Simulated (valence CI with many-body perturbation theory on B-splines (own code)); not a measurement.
## Fr15+ in brief

Computed by configuration interaction combined with many-body perturbation theory (CI+MBPT): four valence electrons over a frozen Dirac-Fock core [Xe] 4f14, radial functions for each j: 7 s, 7 p, 8 d, 6 f, 4 g, 1 h, with the one-electron correlation potential Σ1, the two-electron term Σ2, the three-electron term Σ3, Breit, model QED; selected CI, second order for the rest, scaled by the run's own slope (own B-spline code, finite nucleus).

No measured levels were compared; by estimate terms of the open shell hold to 2 to 4 % of their energy, and close levels can change places. Only levels of the ground parity were solved; by the run's estimate the other parity begins above the list, which can be wrong where configurations are misplaced.

Levels are named by their leading jj configuration (3d3/2^4 stands for four electrons in 3d with j = 3/2), which in mixed levels can hold well under half, so a name can repeat and another be missing.

Rates and lifetimes use the calculated energies. Strong lines usually hold to 10 to 20 %, long lifetimes can be off by a factor of two.

Q: What is the ground level?

A: (5d3/2^4) J=0, composition 55 % 5d4 3P + 35 % 5d4 5D + 10 % 5d4 1S.

Q: How well does LS coupling describe the low levels?

A: Among the lowest 20 levels the leading LS term, summed over configurations, holds 48 % on average. For single configurations the figures are 48 % in LS and 87 % in jj coupling. Terms mix most in the J = 4 level at 7.059 eV, where the leading one holds 30 %.

Q: What is the ionisation energy?

A: 325.36 eV; NIST lists 324 ± 3 eV (theoretical).

Run time: the calculation behind this took 2.4 min (wall time) on one thread of Arm Neoverse N1. The host was shared with other jobs.
